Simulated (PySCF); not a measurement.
CH₃Cd (SMILES [CH3][Cd]), doublet, at a GFN2-xTB geometry (such geometries of metal compounds can be far from the true shape) (the spin is typed, not shown lowest) (core potentials on Cd), atoms displaced at random by about 0.03 Å a coordinate.

PySCF was given this input:
```python
from pyscf import gto, scf

mol = gto.M(
    atom='''
Cd   -0.271164   -0.172726   -0.234278
C     1.394046    0.915366    1.162415
H     1.962417    0.107236    1.664744
H     0.973772    1.587979    1.865380
H     2.096198    1.486410    0.445791
''',
    basis='def2-svp',
    ecp={'Cd': 'def2-svp'},
    charge=0,
    spin=1,
    verbose=4,
)

mf = scf.UHF(mol)
mf.kernel()
g = mf.nuc_grad_method()
grad = g.kernel()
```

### Question
What does this run give for the Mulliken (on the basis functions themselves) charges in atom order, <S^2>, nuclear repulsion energy?

### Answer

| Item | Result |
|---|---|
| Mulliken (on the basis functions themselves) charges in atom order | Cd1 0.21, C2 -0.39, H3 0.06, H4 0.06, H5 0.06 |
| <S^2> | 0.827 |
| nuclear repulsion energy | 46.2849 Eh |

These values belong to the state on which the SCF converged, which isn't shown to be the lowest.
